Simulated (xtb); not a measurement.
xtb input (GFN1-xTB):

```bash
xtb mol.xyz --gfn 1 --opt tight --chrg 0 --uhf 0
```
mol.xyz:
```
3

La    -0.00000000    -0.00000000    -0.30040732
O      0.00000000     0.00000000     1.79613425
H      0.00000000     0.00000000     2.75414332
```

End of the output:

```
         :::::::::::::::::::::::::::::::::::::::::::::::::::::
         ::                     SUMMARY                     ::
         :::::::::::::::::::::::::::::::::::::::::::::::::::::
         :: total energy              -6.004729469742 Eh    ::
         :: gradient norm              0.000004603658 Eh/a0 ::
         :: HOMO-LUMO gap              0.406619041780 eV    ::
         ::.................................................::
         :: SCC energy                -6.024235469176 Eh    ::
         :: -> electrostatic           0.122305555381 Eh    ::
         :: repulsion energy           0.019963943642 Eh    ::
         :: dispersion energy         -0.000457944208 Eh    ::
         :: halogen bond corr.         0.000000000000 Eh    ::
         :: add. restraining           0.000000000000 Eh    ::
         :: total charge               0.000000000000 e     ::
         :::::::::::::::::::::::::::::::::::::::::::::::::::::

           -------------------------------------------------
          |                Property Printout                |
           -------------------------------------------------

    * Orbital Energies and Occupations

         #    Occupation            Energy/Eh            Energy/eV
      -------------------------------------------------------------
         1        2.0000           -0.6211399             -16.9021
         2        2.0000           -0.4354568             -11.8494
         3        2.0000           -0.3576409              -9.7319
         4        2.0000           -0.3576409              -9.7319
         5        1.9989           -0.2570599              -6.9950 (HOMO)
         6        0.0005           -0.2421169              -6.5883 (LUMO)
         7        0.0005           -0.2421169              -6.5883
         8        0.0000           -0.2394424              -6.5156
         9        0.0000           -0.2394424              -6.5156
        10                         -0.2278162              -6.1992
        11                         -0.0295901              -0.8052
        12                         -0.0295901              -0.8052
        13                         -0.0152264              -0.4143
        14                          0.2752069               7.4888
        15                          0.5059112              13.7665
      -------------------------------------------------------------
                  HL-Gap            0.0149430 Eh            0.4066 eV
             Fermi-level           -0.2499454 Eh           -6.8014 eV

  Mulliken/CM5 charges         n(s)   n(p)   n(d)
     1La    0.59187  1.13132   1.602  0.460  0.347
     2O    -0.86956 -1.57455   1.686  5.184  0.000
     3H     0.27769  0.44323   0.722  0.000  0.000

Wiberg/Mayer (AO) data.
largest (>0.10) Wiberg bond orders for each atom

 ---------------------------------------------------------------------------
     #   Z sym  total        # sym  WBO       # sym  WBO       # sym  WBO
 ---------------------------------------------------------------------------
     1  57 La   0.820 --     2 O    0.751
     2   8 O    1.627 --     3 H    0.876     1 La   0.751
     3   1 H    0.945 --     2 O    0.876
 ---------------------------------------------------------------------------

Topologies differ in total number of bonds
Writing topology from bond orders to xtbtopo.mol

 dipole moment from electron density (au)
     X       Y       Z
  -0.0000   0.0000  -0.3093  total (Debye):    0.786

           -------------------------------------------------
          |                Geometry Summary                 |
           -------------------------------------------------

      molecular mass/u    :      155.9128145
   center of mass at/Å    :       -0.0000000       0.0000000       0.0919980
  moments of inertia/u·Å² :        0.3079400E-27   0.5363302E+02   0.5363302E+02
rotational constants/cm⁻¹ :        0.5474324E+29   0.3143145E+00   0.3143145E+00
Note: The following floating-point exceptions are signalling: IEEE_UNDERFLOW_FLAG IEEE_DENORMAL
normal termination of xtb

 * 2 selected distances

     #   Z          #   Z                                           value/Å
     1  57 La       2   8 O                                       1.8084084 (max)
     2   8 O        3   1 H                                       0.9676229 (min)

 * 2 distinct bonds (by element types)

   Z      Z             #   av. dist./Å        max./Å        min./Å
   1 H    8 O           1     0.9676229     0.9676229     0.9676229
   8 O   57 La          1     1.8084084     1.8084084     1.8084084

optimized geometry written to: xtbopt.xyz

           -------------------------------------------------
          | TOTAL ENERGY               -6.004729469742 Eh   |
          | GRADIENT NORM               0.000004603658 Eh/α |
          | HOMO-LUMO GAP               0.406619041780 eV   |
           -------------------------------------------------

------------------------------------------------------------------------
------------------------------------------------------------------------
 total:
 SCF:
 ANC optimizer:
```
